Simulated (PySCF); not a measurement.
Interval between two levels of Po by level of theory

Po [Xe] 4f14 5d10 6s2 6p4 [3P2, M_J = 2] → Po [Xe] 4f14 5d10 6s1 6p4 7s1 [5P3, M_J = 3], as a difference of total energies. Computed with PySCF 2.14 in x2c-SVPall-2c with one added diffuse shell each of s, p type (8s12p7d2f, 93 functions), with the two-component X2C-1e Hamiltonian. Correlated levels: [Kr] 4d10 4f14 frozen; the 22 highest virtual spinors dropped. "Screened" scales the spin-orbit matrix elements by Boettger's factors to mimic the two-electron term; Breit and QED terms are absent.

| method | interval between two levels (cm⁻¹) |
| --- | --- |
| GHF (spin-free) | 127240 |
| GMP2 (spin-free) | 129480 |
| GHF (screened spin-orbit) | 128250 |
| GMP2 (screened spin-orbit) | 130110 |

The labels give the starting determinants; with spin-orbit coupling the two ends relaxed to ⟨J²⟩ = 6.02, ⟨L²⟩ = 2.98, ⟨S²⟩ = 1.88 and ⟨J²⟩ = 12.02, ⟨L²⟩ = 2.51, ⟨S²⟩ = 5.98.

The promoted electron is Rydberg-like, and one or two diffuse shells describe it only roughly, which tends to raise the upper state.
